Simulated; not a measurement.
All-electron atom: Ce4+ in [Kr] 4d9 5s2 5p6 6s1 (not the ground configuration).

Calculated with a radial shooting solver on a logarithmic mesh with Libxc functionals: Dirac Kohn-Sham, exchange-only LDA, spin-unpolarised, spherical densities, finite nucleus; open shells fill j = l - 1/2 first; Fermi nuclear charge, rms radius 4.8771 fm.

Energy parts (eV):
total: -240692.76
kinetic: 258295.48
electron-nucleus: -583577.30
Hartree: 89909.68
exchange: -5320.62

Orbitals (lengths in bohr, moments of r in powers of bohr):
orbital,occ.,eigenvalue (eV),<r>
1s1/2,2,-40249.68,0.02459
2s1/2,2,-6495.590,0.1048
2p1/2,2,-6139.083,0.08799
2p3/2,4,-5693.180,0.09419
3s1/2,2,-1447.198,0.2786
3p1/2,2,-1295.924,0.2683
3p3/2,4,-1208.294,0.2805
3d3/2,4,-942.7944,0.2514
3d5/2,6,-923.9546,0.2552
4s1/2,2,-338.1626,0.6326
4p1/2,2,-281.6140,0.6494
4p3/2,4,-262.1620,0.6758
4d3/2,4,-168.7552,0.7221
4d5/2,5,-165.2632,0.7311
5s1/2,2,-84.7894,1.419
5p1/2,2,-67.4987,1.544
5p3/2,4,-63.8653,1.605
5d3/2,0,-38.9515,2.004
5d5/2,0,-38.4686,2.026
6s1/2,1,-31.3026,2.996
6p1/2,0,-26.1088,3.327
6p3/2,0,-25.2516,3.426
7s1/2,0,-15.9671,5.330

The highest occupied level is 6s1/2 at -31.303 eV. The configuration is held as typed, so some empty levels lie below it. Summed over all electrons, <r^2> = 42.38 bohr^2, which gives a Langevin (diamagnetic) susceptibility term of -33.6 x 10^-6 cm^3/mol.

Time and hardware: the calculation behind this took 0.13 s (wall time) on one thread (processor not recorded).
